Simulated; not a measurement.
Reaction: CdCl2 (SMILES [Cl][Cd][Cl]) → CdCl2+ (parent SMILES [Cl][Cd][Cl], doublet) + e-
Each species at its own B3LYP-D3(BJ)/def2-TZVP minimum.

Quantity: adiabatic ionisation energy (electronic), in eV. Open shells are spin-unrestricted; no spin-orbit coupling. Cores are frozen in correlated methods (noble-gas shells, and filled d and f shells in the p block). Past Kr the def2 sets carry scalar-relativistic core potentials. CBS(X,Y): correlation extrapolated as X^-3, Hartree-Fock from the larger set. A bracket is a step between two methods taken in the basis named. The spin of CdCl2+ (parent SMILES [Cl][Cd][Cl], doublet) was assumed, and the state is the lowest solution found for it.

CCSD(T)/CBS(def2-TZVPP,def2-QZVPP) + [CCSDT(Q) - CCSD(T)]/def2-SVP gives 11.50 eV.

Question: What does PBE/def2-TZVPD give here, and how do the other levels compare?

Answer: PBE gives 10.59 eV, 0.91 eV below it. Differences of the others: B3LYP/def2-TZVPD -0.54; PBE0/def2-TZVPD -0.46; wB97M-V/def2-TZVPD 0.05; CCSD(T)/CBS(def2-TZVPP,def2-QZVPP) 0.18 eV.
